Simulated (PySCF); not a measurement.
How do the members of this family differ from one of them?

PySCF, CAM-B3LYP/def2-SVPD, density fitting, gas phase; each molecule at its own PBE0-D3(BJ)/def2-SVP geometry, one conformer. Singlet excitations by full TDDFT with frozen cores and triplets by Tamm–Dancoff TDDFT. 

Reference: `N#CC[C@@H]1CCOBO1`, with HOMO energy -10.32 eV, LUMO energy 0.75 eV, lowest singlet excitation 7.62 eV, lowest triplet excitation 6.29 eV and mean polarisability 78.9 au.

Changes against it:

```csv
molecule,Δ HOMO energy (eV),Δ LUMO energy (eV),Δ lowest singlet excitation (eV),Δ lowest triplet excitation (eV),Δ mean polarisability (au)
FC(F)[C@H]1CCOBO1,+0.05,+0.15,+0.43,+1.01,-12.3
B1OCC[C@H](C2CCC2)O1,+0.73,+0.30,+0.13,+0.85,+18.0
CS[C@@H]1CCOBO1,+2.23,+0.24,-2.08,-1.20,+7.3
ClB(Cl)[C@@H]1CCOBO1,+0.42,-1.25,-1.83,-0.90,+13.0
NC(=O)[C@H]1CCOBO1,+1.25,+0.07,-1.85,-0.96,-3.3
[SiH3]O[C@@H]1CCOBO1,+0.84,+0.15,-0.24,+0.79,+4.1
```

Rows whose labels were lost:

```
row  Δ HOMO energy (eV)  Δ LUMO energy (eV)  Δ lowest singlet excitation (eV)  Δ lowest triplet excitation (eV)  Δ mean polarisability (au)
  P               +0.14               +0.08                             +0.34                             +0.97                         0.0
  Q               +2.28               -0.32                             -2.05                             -2.64                       +35.0
  R               +2.44               +0.20                             -1.55                             -2.33                       +20.1
```

**Question.** Which row belongs to which of `FC(F)(F)C[C@H]1CCOBO1`, `B1OCC[C@H](c2cccs2)O1` and `B1OCC[C@@H](c2ccco2)O1`?

**Answer.** P = `FC(F)(F)C[C@H]1CCOBO1`, Q = `B1OCC[C@H](c2cccs2)O1` and R = `B1OCC[C@@H](c2ccco2)O1`. P and Q are told apart most clearly by the lowest triplet excitation (+0.97 against -2.64 eV); P and R are told apart most clearly by the lowest triplet excitation (+0.97 against -2.33 eV); Q and R are told apart most clearly by the mean polarisability (+35.0 against +20.1 au); P lies nearest to the labelled row of `FC(F)[C@H]1CCOBO1`.

**Question.** Fit a straight line for the change of the lowest singlet excitation against that of the lowest triplet excitation over the labelled rows, and test it on P, Q and R.

**Answer.** Over the 6 labelled rows the slope is 1.07 eV/eV, the intercept -0.83 eV, r = 0.99 and the standard error 0.16 eV. P: predicted +0.21, computed +0.34 eV; Q: predicted -3.66, computed -2.05 eV; R: predicted -3.33, computed -1.55 eV. The mean miss is 1.2 eV, against 1 eV for guessing the labelled rows' mean: the line is of no use for them.

Time and hardware: 10 timed runs behind this (TDDFT CAM-B3LYP/def2-SVPD; inputs of 15 to 23 atoms) took 1.7 to 12 min of wall time each (median 5.5 min), on one thread of various Arm Neoverse processors. The hosts were shared, so the times are rough.
